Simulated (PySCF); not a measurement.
**Correlation energy of I- (iodine, charge -1)**

[Xe], closed-shell 1S. Calculation: PySCF 2.14, in aug-cc-pwCVTZ-DK3 (10s9p7d4f1g, 109 functions); the spin-free X2C one-electron Hamiltonian (Gaussian nucleus). Frozen: [Kr] 4d10; 8 electrons correlated.

```csv
level,correlation energy (mhartree)
CCSD,-167.09
(T),-7.35
CCSD(T),-174.44
```

Diagnostics: T1 = 0.0055, D1 = 0.0112, largest double amplitude 0.030.

**Question.** Is a single reference adequate?

**Answer.** Yes, within this model without spin-orbit coupling: T1 lies below 0.03 and no double amplitude reaches 0.07.
